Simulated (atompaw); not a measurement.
**Scattering properties, PAW (atompaw) potential for germanium**

atompaw 4.2.0.5 input, output lines left out:

```
Ge 32
LDA-PW scalarrelativistic loggrid 1500 logderivrange -10 5 376
4 4 3 0 0 0
4 1 2
0 0 0
c
c
c
v
c
v
v
v
2
1.75 0.74 1.60 1.15
y
3.15
n
n
y
-1
n
custom rrkj gramschmidtortho besselshape
3 0 troulliermartins
1.75
1.75
1.05
1.20
1.15
1.15
```

The phase is arctan(r·u′/u) with u = r·R(r), unwrapped; energies in Ry, scanned from -10 to 5 Ry. A pole is an energy at which the radial function vanishes at the test radius. The pseudo phase is shifted by a multiple of π to meet the all-electron one at the reference energy, and phase errors are pseudo minus all-electron; the curves can meet again beyond the range given. Levels narrower than the energy grid can be missing from the lists of poles.

**Question.** For each channel, where are the poles, and over which energies does the pseudopotential scatter like the atom?

**Answer.**

```json
{"channel": "s", "radius (bohr)": "1.76", "reference energy (Ry)": "-0.88", "poles, all-electron": "3.95", "poles, pseudo": "3.94", "unbroken range about the reference energy with phases within 0.05 rad": "the whole range", "phase error 1 Ry above the reference energy (rad)": "-0.000"}
{"channel": "p", "radius (bohr)": "1.76", "reference energy (Ry)": "-0.30", "poles, all-electron": "-8.42", "poles, pseudo": "-8.42", "unbroken range about the reference energy with phases within 0.05 rad": "the whole range", "phase error 1 Ry above the reference energy (rad)": "-0.000"}
{"channel": "d", "radius (bohr)": "1.76", "reference energy (Ry)": "-2.17", "poles, all-electron": "-1.95", "poles, pseudo": "-1.95", "unbroken range about the reference energy with phases within 0.05 rad": "the whole range", "phase error 1 Ry above the reference energy (rad)": "+0.000"}
```

Phases in the p channel:

```json
{"E (Ry)": "-10.00", "all-electron": "1.366", "pseudo": "1.366"}
{"E (Ry)": "-9.76", "all-electron": "1.361", "pseudo": "1.361"}
{"E (Ry)": "-9.52", "all-electron": "1.354", "pseudo": "1.354"}
{"E (Ry)": "-9.28", "all-electron": "1.344", "pseudo": "1.344"}
{"E (Ry)": "-9.04", "all-electron": "1.327", "pseudo": "1.327"}
{"E (Ry)": "-8.80", "all-electron": "1.286", "pseudo": "1.286"}
{"E (Ry)": "-8.56", "all-electron": "0.719", "pseudo": "0.719"}
{"E (Ry)": "-8.32", "all-electron": "-1.677", "pseudo": "-1.677"}
{"E (Ry)": "-8.08", "all-electron": "-1.736", "pseudo": "-1.736"}
{"E (Ry)": "-7.84", "all-electron": "-1.756", "pseudo": "-1.756"}
{"E (Ry)": "-7.60", "all-electron": "-1.768", "pseudo": "-1.768"}
{"E (Ry)": "-7.36", "all-electron": "-1.777", "pseudo": "-1.777"}
{"E (Ry)": "-7.12", "all-electron": "-1.785", "pseudo": "-1.785"}
{"E (Ry)": "-6.88", "all-electron": "-1.792", "pseudo": "-1.792"}
{"E (Ry)": "-6.64", "all-electron": "-1.798", "pseudo": "-1.798"}
{"E (Ry)": "-6.40", "all-electron": "-1.805", "pseudo": "-1.805"}
{"E (Ry)": "-6.16", "all-electron": "-1.811", "pseudo": "-1.811"}
{"E (Ry)": "-5.92", "all-electron": "-1.818", "pseudo": "-1.818"}
{"E (Ry)": "-5.68", "all-electron": "-1.825", "pseudo": "-1.825"}
{"E (Ry)": "-5.44", "all-electron": "-1.833", "pseudo": "-1.833"}
{"E (Ry)": "-5.20", "all-electron": "-1.840", "pseudo": "-1.840"}
{"E (Ry)": "-4.96", "all-electron": "-1.849", "pseudo": "-1.849"}
{"E (Ry)": "-4.72", "all-electron": "-1.857", "pseudo": "-1.857"}
{"E (Ry)": "-4.48", "all-electron": "-1.867", "pseudo": "-1.867"}
{"E (Ry)": "-4.24", "all-electron": "-1.877", "pseudo": "-1.877"}
{"E (Ry)": "-4.00", "all-electron": "-1.889", "pseudo": "-1.889"}
{"E (Ry)": "-3.76", "all-electron": "-1.901", "pseudo": "-1.901"}
{"E (Ry)": "-3.52", "all-electron": "-1.915", "pseudo": "-1.915"}
{"E (Ry)": "-3.28", "all-electron": "-1.930", "pseudo": "-1.930"}
{"E (Ry)": "-3.04", "all-electron": "-1.947", "pseudo": "-1.947"}
{"E (Ry)": "-2.80", "all-electron": "-1.966", "pseudo": "-1.966"}
{"E (Ry)": "-2.56", "all-electron": "-1.987", "pseudo": "-1.987"}
{"E (Ry)": "-2.32", "all-electron": "-2.012", "pseudo": "-2.012"}
{"E (Ry)": "-2.08", "all-electron": "-2.041", "pseudo": "-2.041"}
{"E (Ry)": "-1.84", "all-electron": "-2.075", "pseudo": "-2.075"}
{"E (Ry)": "-1.60", "all-electron": "-2.115", "pseudo": "-2.115"}
{"E (Ry)": "-1.36", "all-electron": "-2.163", "pseudo": "-2.164"}
{"E (Ry)": "-1.12", "all-electron": "-2.223", "pseudo": "-2.223"}
{"E (Ry)": "-0.88", "all-electron": "-2.296", "pseudo": "-2.296"}
{"E (Ry)": "-0.64", "all-electron": "-2.389", "pseudo": "-2.389"}
{"E (Ry)": "-0.40", "all-electron": "-2.509", "pseudo": "-2.509"}
{"E (Ry)": "-0.16", "all-electron": "-2.662", "pseudo": "-2.662"}
{"E (Ry)": "0.08", "all-electron": "-2.855", "pseudo": "-2.855"}
{"E (Ry)": "0.32", "all-electron": "-3.088", "pseudo": "-3.088"}
{"E (Ry)": "0.56", "all-electron": "-3.341", "pseudo": "-3.342"}
{"E (Ry)": "0.80", "all-electron": "-3.587", "pseudo": "-3.588"}
{"E (Ry)": "1.04", "all-electron": "-3.801", "pseudo": "-3.801"}
{"E (Ry)": "1.28", "all-electron": "-3.973", "pseudo": "-3.974"}
{"E (Ry)": "1.52", "all-electron": "-4.108", "pseudo": "-4.109"}
{"E (Ry)": "1.76", "all-electron": "-4.213", "pseudo": "-4.214"}
{"E (Ry)": "2.00", "all-electron": "-4.295", "pseudo": "-4.296"}
{"E (Ry)": "2.24", "all-electron": "-4.362", "pseudo": "-4.363"}
{"E (Ry)": "2.48", "all-electron": "-4.415", "pseudo": "-4.417"}
{"E (Ry)": "2.72", "all-electron": "-4.460", "pseudo": "-4.461"}
{"E (Ry)": "2.96", "all-electron": "-4.497", "pseudo": "-4.499"}
{"E (Ry)": "3.20", "all-electron": "-4.529", "pseudo": "-4.531"}
{"E (Ry)": "3.44", "all-electron": "-4.557", "pseudo": "-4.559"}
{"E (Ry)": "3.68", "all-electron": "-4.582", "pseudo": "-4.583"}
{"E (Ry)": "3.92", "all-electron": "-4.603", "pseudo": "-4.605"}
{"E (Ry)": "4.16", "all-electron": "-4.622", "pseudo": "-4.624"}
{"E (Ry)": "4.40", "all-electron": "-4.640", "pseudo": "-4.642"}
{"E (Ry)": "4.64", "all-electron": "-4.655", "pseudo": "-4.658"}
{"E (Ry)": "4.88", "all-electron": "-4.670", "pseudo": "-4.672"}
```

The atompaw run behind this took 17 s on one thread (processor not recorded).
